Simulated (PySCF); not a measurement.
Part of a log for AlMe2(S2COMe), `COC1[S][Al]([CH3])([CH3])<-[S]=1`: ground state, then the species with a core hole.

Method used: delta-SCF UKS SCAN, pcX-2 on the ionised atom, pcseg-1 elsewhere, spin-free X2C in PySCF 2.14.0. The program numbers atoms from 0. The cycles run on a coarse integration grid; for E(ground) and E(ion) the exchange–correlation energy is redone on a finer one, so they differ from the last cycle, and only they enter the binding energy.

```
ground state, core basis on atom 1 (C), 200 functions
  cycle   1  E = -1274.25349269  |g| = 5.81e-02
  cycle   2  E = -1274.25343091  |g| = 2.30e-02
  cycle   3  E = -1274.25339456  |g| = 2.56e-02
  cycle   4  E = -1274.25356274  |g| = 7.28e-03
  cycle   5  E = -1274.25357660  |g| = 9.95e-04
  cycle   6  E = -1274.25357751  |g| = 3.19e-04
  E(ground) = -1274.32623078 Eh
hole in C 1s of atom 1
  cycle   1  E = -1263.04987936  |g| = 1.50e+00
  cycle   2  E = -1262.51157222  |g| = 1.71e+00
  cycle   3  E = -1263.58010017  |g| = 3.22e-01
  cycle   4  E = -1263.59532900  |g| = 2.43e-01
  cycle   5  E = -1263.62292570  |g| = 7.64e-02
  cycle   6  E = -1263.62531494  |g| = 2.48e-02
  cycle   7  E = -1263.62564911  |g| = 5.98e-03
  cycle   8  E = -1263.62566204  |g| = 4.54e-03
  cycle   9  E = -1263.62567426  |g| = 1.33e-03
  cycle  10  E = -1263.62567405  |g| = 7.21e-04
  cycle  11  E = -1263.62567757  |g| = 4.11e-04
  E(ion) = -1263.69756127 Eh   <S^2> = 0.7674   hole on atom = 1.000
```

Task: What is the C 1s binding energy of atom 1?

Result: (-1263.697561 − (-1274.326231)) Eh × 27.2114 eV/Eh = 289.22 eV, for the carbon bonded to Al and 3 H.

```
ground state, core basis on atom 9 (S), 211 functions
  cycle   1  E = -1274.40162187  |g| = 4.05e-01
  cycle   2  E = -1274.40020929  |g| = 7.96e-02
  cycle   3  E = -1274.39197152  |g| = 1.84e-01
  cycle   4  E = -1274.40213846  |g| = 1.42e-02
  cycle   5  E = -1274.40216865  |g| = 8.45e-03
  cycle   6  E = -1274.40218451  |g| = 2.30e-03
  cycle   7  E = -1274.40218542  |g| = 5.07e-04
  cycle   8  E = -1274.40218554  |g| = 3.33e-04
  E(ground) = -1274.46090288 Eh
hole in S 1s of atom 9
  cycle   1  E = -1182.15892572  |g| = 5.08e+00
  cycle   2  E = -1180.39298881  |g| = 2.73e+00
  cycle   3  E = -1172.35249430  |g| = 3.01e+00
  cycle   4  E = -1183.33197514  |g| = 3.16e-01
  cycle   5  E = -1183.25208914  |g| = 5.35e-01
  cycle   6  E = -1183.38141566  |g| = 1.71e-01
  cycle   7  E = -1183.39449909  |g| = 3.15e-02
  cycle   8  E = -1183.39498210  |g| = 1.24e-02
  cycle   9  E = -1183.39505618  |g| = 3.90e-03
  cycle  10  E = -1183.39506247  |g| = 1.90e-03
  cycle  11  E = -1183.39506470  |g| = 3.29e-04
  E(ion) = -1183.44639441 Eh   <S^2> = 0.7515   hole on atom = 1.000
```

Task: What is the S 1s binding energy of atom 9?

Result: (-1183.446394 − (-1274.460903)) Eh × 27.2114 eV/Eh = 2476.63 eV, for the sulfur bonded to Al and C.

The ground state is recomputed for each atom, because the flexible core basis sits on the ionised atom alone; energies of different blocks can't be mixed. One conformer (not necessarily the lowest) at the PBE0-D3(BJ)/def2-SVP geometry, without solvent, vibrations or thermal averaging.
Labels such as C1 count atoms from 1, the log's own numbers from 0.

Time and hardware: the PySCF run behind this (17 atoms in its input) needed 91 s on one thread of Arm Neoverse V2, with a peak memory of 0.84 GiB. The host was shared with other jobs.
